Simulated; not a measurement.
Isolated molecules relaxed with PBE0-D4/def2-TZVP; ΔE leaves out vibrations. CCSD(T)/CBS adds triple-zeta CCSD(T) − MP2 to the extrapolated MP2 energy (def2 sets, frozen cores). Functionals use def2-TZVPP. B3LYP here is the variant with VWN-RPA as its local correlation; programs differ in this. def2 core potentials past Kr. For In, Se, Zr outer-core shells are correlated without core-valence functions, which leaves a few kJ/mol of doubt a bond. Scalar relativity is left out up to krypton. One conformer a species, not always the lowest.

Consider the redistribution: `[CH3][In]([OH])[OH]` + `[OH][Zr]([F])([Cl])[SeH]` → `[CH3][In]([OH])[Cl]` + `[OH][Zr]([OH])([F])[SeH]`.

| level | ΔE (kJ/mol) | difference from CCSD(T)/CBS |
| --- | --- | --- |
| PBE-D4 | -51.5 | 2.6 |
| r2SCAN-D4 | -54.6 | -0.5 |
| PBE0-D4 | -58.1 | -4.0 |
| B3LYP-D4 | -58.0 | -3.9 |
| ωB97X-V | -61.0 | -6.9 |
| ωB97M-V | -61.0 | -6.9 |
| B2PLYP | -56.2 | -2.1 |
| PBE | -51.7 | 2.4 |
| r2SCAN | -54.6 | -0.5 |
| PBE0 | -58.4 | -4.3 |
| B3LYP | -58.5 | -4.4 |
| HF/def2-TZVPP | -74.5 | -20.4 |
| MP2/def2-TZVPP | -54.0 | 0.1 |
| SCS-MP2/def2-TZVPP | -56.0 | -1.9 |
| CCSD/def2-TZVPP | -59.9 | -5.8 |
| CCSD(T)/def2-TZVPP | -55.7 | -1.6 |
| HF/def2-QZVPP | -73.5 | -19.4 |
| MP2/def2-QZVPP | -52.8 | 1.3 |
| SCS-MP2/def2-QZVPP | -54.9 | -0.8 |
| HF/CBS(def2) | -73.4 | -19.3 |
| MP2/CBS(def2) | -52.4 | 1.7 |
| CCSD/CBS(def2) | -58.3 | -4.2 |
| CCSD(T)/CBS | -54.1 | 0 |

Largest T1 diagnostic among the species: 0.016.

In def2-TZVPP, CCSD(T) changes the Hartree–Fock value by +18.8 kJ/mol (the triples alone add +4.1 kJ/mol) and MP2 changes it by +20.5 kJ/mol. From PBE to PBE0 (25 % exact exchange), in def2-TZVPP and without D4, ΔE moves by −6.7 kJ/mol.

CCSD(T)/CBS has its own doubt, a few kJ/mol and more with outer-core shells, so smaller differences from it don't rank the levels.

Wall-clock times of runs on species here (7 to 9 atoms): PBE-D4/def2-TZVPP single point (4 runs), 0.85 to 7.5 s each on 2 to 4 threads; r2SCAN-D4/def2-TZVPP single point (4 runs), 1.4 to 11 s each on 2 to 4 threads; wB97M-V/def2-TZVPP single point (4 runs), 3.2 to 30 s each on 2 to 4 threads; PBE0-D4/def2-TZVP vibrational analysis (3 runs), 39 s to 2.7 min each on 4 threads. They ran on various AMD EPYC and Arm Neoverse processors (where recorded). Some hosts were shared, and the program was a development build.
